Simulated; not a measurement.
Family: H-ended Si nanodots. Isolated molecules, 0 K electronic values unless said otherwise. Each species was relaxed from one start; no search for lower structures was made at this level. Strings in code marks are SMILES.

All values below come from PBE0-D3(BJ)/def2-SVP // PBE-D3(BJ)/def2-SVP.

```json
[
 {"species": "Si10H16 nanodot `[SiH2]1[SiH]2[SiH2][SiH]3[SiH2][SiH]1[SiH2][SiH]([SiH2]2)[SiH2]3`", "HOMO (eV)": "-7.86", "HOMO–LUMO gap (eV)": "6.70", "vertical ionisation energy (Delta-SCF) (eV)": "9.14", "dipole moment (D)": "0.00"},
 {"species": "Si14H20 nanodot `[SiH2]1[SiH]2[SiH2][SiH]3[SiH]4[SiH2][SiH]5[SiH2][SiH]([SiH]14)[SiH]([SiH2]2)[SiH]3[SiH2]5`", "HOMO (eV)": "-7.34", "HOMO–LUMO gap (eV)": "?", "vertical ionisation energy (Delta-SCF) (eV)": "8.49", "dipole moment (D)": "?"},
 {"species": "Si17H36 nanodot (branched, no rings) `[SiH3][Si]([SiH3])([SiH3])[Si]([Si]([SiH3])([SiH3])[SiH3])([Si]([SiH3])([SiH3])[SiH3])[Si]([SiH3])([SiH3])[SiH3]`", "HOMO (eV)": "-7.45", "HOMO–LUMO gap (eV)": "6.05", "vertical ionisation energy (Delta-SCF) (eV)": "8.47", "dipole moment (D)": "–"},
 {"species": "Si26H32 nanodot `[SiH2]1[SiH]2[SiH2][Si]34[SiH2][SiH]5[SiH2][Si]67[SiH2][SiH]8[SiH2][Si]1([SiH]36)[SiH]1[Si]3([SiH2]2)[SiH2][SiH]2[SiH2][Si]1([SiH2]8)[SiH]7[Si]([SiH2]5)([SiH2]2)[SiH]43`", "HOMO (eV)": "-7.12", "HOMO–LUMO gap (eV)": "?", "vertical ionisation energy (Delta-SCF) (eV)": "8.04", "dipole moment (D)": "0.00"}
]
```

Question: Some entries are withheld; supply them.

Answer: 
- Si14H20 nanodot `[SiH2]1[SiH]2[SiH2][SiH]3[SiH]4[SiH2][SiH]5[SiH2][SiH]([SiH]14)[SiH]([SiH2]2)[SiH]3[SiH2]5`, HOMO–LUMO gap (eV): 6.09
- Si14H20 nanodot `[SiH2]1[SiH]2[SiH2][SiH]3[SiH]4[SiH2][SiH]5[SiH2][SiH]([SiH]14)[SiH]([SiH2]2)[SiH]3[SiH2]5`, dipole moment (D): 0.00
- Si26H32 nanodot, HOMO–LUMO gap (eV): 5.63
